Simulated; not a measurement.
Results of a calculation; reference values are marked as such.
All-electron atom: U2+ in [Rn] 5f4. Code: a radial shooting solver on a logarithmic mesh with Libxc functionals. Model: scalar-relativistic Kohn-Sham, LDA (Slater exchange, VWN5 correlation), spin-polarised, spherical densities, point nucleus; open shells are filled with parallel spins first (spin-orbit coupling, left out, can overturn this in heavy ions).

Radial electron density D(r) = 4 pi r^2 rho(r):

r (bohr),D(r) (e/bohr),spin D(r)
0.002377,61.89,-0.000110
0.002767,72.02,-0.000125
0.003195,82.23,-0.000140
0.00372,93.33,-0.000156
0.004296,103.7,-0.000168
0.004961,113.4,-0.000179
0.005776,122.2,-0.000188
0.00667,128.4,-0.000193
0.007765,132.2,-0.000197
0.008968,132.8,-0.000205
0.01044,130.3,-0.000223
0.01206,125.8,-0.000261
0.01392,120.8,-0.000334
0.01621,117.0,-0.000467
0.01872,117.4,-0.000664
0.02179,123.8,-0.000959
0.02517,136.0,-0.00133
0.0293,153.0,-0.00180
0.03384,168.9,-0.00230
0.03908,179.2,-0.00279
0.0455,179.4,-0.00314
0.05255,169.5,-0.00285
0.06117,154.1,-0.000640
0.07065,143.9,0.00586
0.08224,145.7,0.0226
0.09498,158.5,0.0555
0.1097,171.5,0.114
0.1277,171.2,0.211
0.1475,152.4,0.336
0.1717,124.1,0.484
0.1983,107.4,0.604
0.2308,110.0,0.659
0.2666,121.7,0.601
0.3079,123.7,0.429
0.3584,105.7,0.183
0.4139,77.91,0.00959
0.4819,53.69,0.0419
0.5565,42.86,0.379
0.6479,39.36,1.04
0.7482,35.79,1.82
0.8641,29.24,2.50
1.006,21.46,2.92
1.162,15.90,2.95
1.352,12.30,2.63
1.562,9.875,2.13
1.818,7.355,1.54
2.1,4.945,1.03
2.425,2.882,0.636
2.823,1.377,0.350
3.261,0.5794,0.182
3.796,0.1956,0.0816
4.384,0.06020,0.0334
5.103,0.01512,0.0109
5.894,0.003587,0.00307

D(r) has 4 maxima, at r = 0.00855, 0.0423, 0.118, 0.291 bohr, and minima at 0.0173, 0.0747, 0.210 bohr, inside which lie 1.84, 10.83, 30.21 electrons.

The calculation behind this took 0.36 s (wall time) on one thread of Intel Xeon Platinum 8375C. The host was shared with other jobs, which can slow a run.
